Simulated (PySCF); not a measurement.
B(F)2(OH)(HOMe) (CH5BF2O2), SMILES CO.OB(F)F (of its parts, which are bonded in the computed structure), neutral, multiplicity 1. Atoms are numbered in the order given.

```xyz
11

B      0.1528     0.3073     0.6341
F     -0.1362     1.4923     0.0278
F      1.4441     0.1476     1.0525
O     -0.8845    -0.2996     1.3165
H     -0.5462    -1.0210     1.8732
C     -0.8419    -0.7051    -1.7723
O      0.3122    -0.7663    -0.9212
H     -1.0122     0.3219    -2.1547
H     -1.6971    -0.9930    -1.1342
H     -0.7429    -1.4236    -2.6110
H      1.0940    -0.4218    -1.3958
```
Charge 0, spin multiplicity 1.

The structure is a stationary point at PBE-D3(BJ)/def2-SVP. The structure was generated by enumeration; whether it is a known compound was not checked. Other conformers were not sampled.

Level of theory: PBE/pcSseg-1 (PySCF).

GIAO shieldings, no solvent; atoms listed in one row are averaged. δ = σ(ref) − σ: ¹¹B against BF3 (σ = 83.9 ppm); ¹⁹F against CFCl3 (σ = 133.6 ppm); ¹⁷O against H2O (σ = 334.3 ppm); ¹H against TMS (σ = 31.49 ppm); ¹³C against TMS (σ = 182.0 ppm), references at their B3LYP-D3(BJ)/def2-TZVP geometries, non-relativistic.

```csv
nucleus,atoms,count,δ (ppm)
¹¹B,B1,1,-3.2
¹⁹F,F3,1,-170.5
¹⁹F,F2,1,-188.6
¹⁷O,O4,1,74.3
¹⁷O,O7,1,70.1
¹H,"H8, H9, H10",3,4.19
¹H,H5,1,2.17
¹H,H11,1,1.70
¹³C,C6,1,58.1
```
